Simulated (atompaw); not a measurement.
Plane-wave convergence, PAW (atompaw) potential for Pa (Z = 91)

- Element: Pa
- Generator: atompaw 4.2.0.5
- Type: PAW
- Functional: PBE
- Relativity: scalar-relativistic
- Frozen core: [Xe] 4f14 5d10
- Valence charge: 13
- Reference configuration: 5f2 6s2 6p6 6d1 7s1.75 7p0.25
- Partial waves: 6s (bound): rc 1.95 bohr; 7s (bound): rc 3.00 bohr; 6p (bound): rc 2.35 bohr; 7p (bound): rc 2.90 bohr; 6d (bound): rc 3.00 bohr; 6d channel at 0.2 Ry: rc 3.00 bohr; 5f (bound): rc 1.15 bohr; 5f channel at 0.2 Ry: rc 3.00 bohr
- Local potential: troulliermartins scheme with l = 4 at 0 Ry, radius 2.80 bohr
- Core correction: smooth core density matched at 1.55 bohr
- Augmentation charge: sinc compensation charge, radius 2.65 bohr; PAW radius 3.00 bohr; waves and projectors: custom rrkj gramschmidtortho

The pseudo-atom Hamiltonian at the reference potential is diagonalised in spherical Bessel functions j_l(qr) that vanish at 20 bohr, with q² up to the cutoff. All-electron valence levels (Ry): 6s -3.3829, 7s -0.3220, 6p -1.6720, 7p -0.0983, 6d -0.1938, 5f -0.1977.

Problem. How do the lowest levels (Ry) of each channel move with the cutoff, and are there ghosts?

Solution.

```tsv
cutoff (Ry)	s #1	s #2	s #3	p #1	p #2	d #1	f #1	Σ f·Δε (mRy)
8	-3.3629	-0.3219	-0.0139	-1.6508	-0.0843	-0.1900	0.0797	729.6
12	-3.3813	-0.3220	-0.0139	-1.6694	-0.0951	-0.1937	0.0795	574.3
21	-3.3828	-0.3220	-0.0139	-1.6718	-0.0981	-0.1938	-0.1301	136.9
30	-3.3828	-0.3220	-0.0139	-1.6720	-0.0982	-0.1938	-0.1429	110.1
40	-3.3829	-0.3220	-0.0139	-1.6720	-0.0982	-0.1938	-0.1439	108.1
50	-3.3829	-0.3220	-0.0139	-1.6720	-0.0982	-0.1938	-0.1503	95.1
70	-3.3829	-0.3220	-0.0139	-1.6720	-0.0982	-0.1938	-0.1709	53.9
90	-3.3829	-0.3220	-0.0139	-1.6720	-0.0982	-0.1938	-0.1935	8.7
110	-3.3829	-0.3220	-0.0139	-1.6720	-0.0982	-0.1938	-0.1970	1.6
160	-3.3829	-0.3220	-0.0139	-1.6720	-0.0982	-0.1938	-0.1976	0.3
200	-3.3829	-0.3220	-0.0139	-1.6720	-0.0982	-0.1938	-0.1977	0.2
400	-3.3829	-0.3220	-0.0139	-1.6720	-0.0982	-0.1938	-0.1978	0.0
```

Result: no extra level below or beside the all-electron valence levels (s, p, d, f tested); 10 mRy is reached at 90 Ry and 1 mRy at 160 Ry.

Cost: the atompaw run behind this took 11 s (wall time) on one thread (processor not recorded).
